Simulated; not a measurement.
Valence configurations of Ra I (all share [Rn]). Method: scalar-relativistic Kohn-Sham, BLYP, spin-unpolarised, spherical densities, point nucleus; computed with a radial shooting solver on a logarithmic mesh with Libxc functionals. Energies are relative to 7s2; eigenvalues in eV.

valence	E (eV)	e(6d)	e(7p)	e(7s)
7s2	0.000	-	-	-3.136
6d1 7s1	2.005	-1.005	-	-3.030
6d0.5 7s1.5	0.998	-1.061	-	-3.070
6d2	4.039	-0.963	-	-
7s1 7p1	2.382	-	-1.428	-3.932
6d1 7p1	4.270	-1.813	-1.366	-

NIST lists [Rn] 7s2 as the ground configuration; this level of theory agrees among the configurations tried. The energies are those of spherical spin-averaged densities, not of single terms. No valid solution was reached for [Rn] 5f0.5 7s1.5; [Rn] 5f0.5 6d0.5 7s1; [Rn] 5f1 7s1; [Rn] 5f1 6d0.5 7s0.5.

Run times: 10 timed runs behind this (4 unconverged or failed) lasted 0.17 to 2.4 s of wall time each (median 0.18 s), on one thread (processor not recorded).
